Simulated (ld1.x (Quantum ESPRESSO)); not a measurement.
# Before and after: TM potential for einsteinium

```json
{
  "Element": "einsteinium (Es)",
  "Generator": "ld1.x (Quantum ESPRESSO) 7.5",
  "Type": "norm-conserving Troullier–Martins (Kleinman–Bylander form)",
  "Functional": "PBE",
  "Relativity": "scalar-relativistic",
  "Frozen core": "[Xe] 4f14 5d10",
  "Valence charge": "21",
  "Reference configuration": "5f11 6s2 6p6 6d0 7s2 7p0",
  "Partial waves": "6s (bound): rc 1.65 bohr; 6p (bound): rc 1.90 bohr; 6d (bound, empty): rc 2.50 bohr; 5f (bound): rc 1.05 bohr",
  "Local potential": "all-electron potential smoothed inside 1.95 bohr (lloc = -1)",
  "Core correction": "none"
}
```

Occupied shells without a wave of their own: 7s. They enter only through the test configuration that unscreens the potential.

Change: local potential the s channel.

Cutoffs: the cutoffs (Ry, on a coarse ladder) from which the occupation-weighted sum of valence levels, in a spherical-Bessel basis at the reference potential, stays within 10 and 1 mRy of its value at 400 Ry; they do not see the model core or the augmentation charge, which bear on the density cutoff. Errors are all-electron minus pseudo energies relative to the spin-unpolarised reference configuration.

Q: What does the change do?

A: The potential gets neither clearly harder nor softer (200 Ry and 260 Ry → 200 Ry and 260 Ry); of the 7 tests that both files solve, the error grows in 7 and shrinks in 0 by more than 15 % and 0.3 meV (median size 346.0 → 751.7 meV); the range in which the f phases agree widens (upper end 1.7 → at the end of the scan); neither file shows a bound ghost.

```tsv
quantity	base	changed
cutoff, loose	200 Ry	200 Ry
cutoff, tight	260 Ry	260 Ry
bound ghosts	none	none
largest miss of a reference level, eV	0.12	0.26
error for 5f11 6s2 6p6 6d0 7s1 7p0, meV [ΔE 6.66 eV]	+154	-363
error for 5f11 6s2 6p6 6d0 7s0 7p0, meV [ΔE 19.14 eV]	+402	-953
error for 5f10 6s2 6p6 6d0 7s0 7p0, meV [ΔE 45.49 eV]	+630	-1436
error for 5f11 6s2 6p6 6d1 7s0 7p0, meV [ΔE 9.85 eV]	+283	-685
error for 5f10 6s2 6p6 6d0 7s2 7p0, meV [ΔE 10.60 eV]	+5.5	+102
error for 5f11 6s2 6p6 6d0 7s0 7p1, meV [ΔE 11.07 eV]	+346	-752
error for 5f9 6s2 6p6 6d0 7s0 7p0, meV [ΔE 87.49 eV]	+765	-1977
s: phases at 2.71 bohr within 0.05 rad from the reference energy up to (Ry; the scan ends near 5)	-0.3	-0.6
p: phases at 2.71 bohr within 0.05 rad from the reference energy up to (Ry; the scan ends near 5)	1.4	1.1
d: phases at 2.71 bohr within 0.05 rad from the reference energy up to (Ry; the scan ends near 5)	3.1	3.2
f: phases at 2.71 bohr within 0.05 rad from the reference energy up to (Ry; the scan ends near 5)	1.7	to the end of the scan
```

Base: The 7s level has no wave, so the channel is fitted at the deeper level alone: the likely source of the large errors. Changed file: The 7s level has no wave, so the channel is fitted at the deeper level alone: the likely source of the large errors.

Run times: two timed runs behind this took 2.7 s of wall time each, on one thread (processor not recorded).
